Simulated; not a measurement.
Reactions of CH₆BClGeO (`OC[B](Cl)[GeH3]`).

Program: an electronic-structure code. Geometries: PBE0-D4/def2-TZVP. ΔE: electronic, gas phase. CCSD(T)/CBS adds triple-zeta CCSD(T) − MP2 to the extrapolated MP2 energy (def2 sets, frozen cores). This one scheme is used for every species. DFT in def2-TZVPP. def2 core potentials past Kr. For Ge, Sn, Te outer-core shells are correlated without core-valence functions, which leaves a few kJ/mol of doubt a bond. Scalar relativity is left out up to krypton. Each species was taken in one conformer, which may not be the lowest.

```
                                                             reaction  r2SCAN-D4 (eV)
                               `OC[B](Cl)[GeH3]` → `OCBCl` + `[GeH2]`            1.77
                      `OC[B](Cl)[GeH3]` + H₂ → `C[B](Cl)[GeH3]` + H₂O           -1.26
    `OC[B](Cl)[GeH3]` + `C=CN1C=C1` → `[GeH3][N]1C=C1` + `C=CB(Cl)CO`           -0.51
                                  `OC[B](Cl)[GeH3]` → `ClBC[O][GeH3]`           -0.23
      `OC[B](Cl)[GeH3]` + `[NH2][SnH3]` → `[GeH3][SnH3]` + `NB(Cl)CO`           -2.13
                   `OC[B](Cl)[GeH3]` + ethylene → `C=CB(Cl)CO` + GeH₄           -0.37
             `OC[B](Cl)[GeH3]` + `OC[TeH]` → `OC[Te][GeH3]` + `OCBCl`           -0.79
    `OC[B](Cl)[GeH3]` + `C=CC(=N)F` → `N=[C](F)[GeH3]` + `C=CB(Cl)CO`           -0.02
              `OC[B](Cl)[GeH3]` + `NCN` → `NB(Cl)CO` + `N[CH2][GeH3]`           -1.80
`OC[B](Cl)[GeH3]` + `O[SiH2][SiH3]` → `OCBCl` + `O[SiH2][SiH2][GeH3]`           -0.41
```

(1) Give the CCSD(T)/CBS values in the same order. (Estimate.)

Largest T1 diagnostic: 0.013, for `N=[C](F)[GeH3]`.

Results:

(1) The program gave: 1.65, -1.34, -0.56, -0.24, -2.06, -0.31, -0.78, -0.07, -1.81, -0.38 eV.

Wall-clock times of runs on species here (2 to 12 atoms): PBE0-D4/def2-TZVPP single point (23 runs), 0.05 to 4.7 s each; PBE0-D4/def2-TZVP vibrational analysis (17 runs), 0.15 s to 3.2 min each. They ran on 2 to 4 threads of various AMD EPYC, Arm Neoverse and Intel Xeon processors (where recorded). Some hosts were shared with other jobs. The program was a development build.
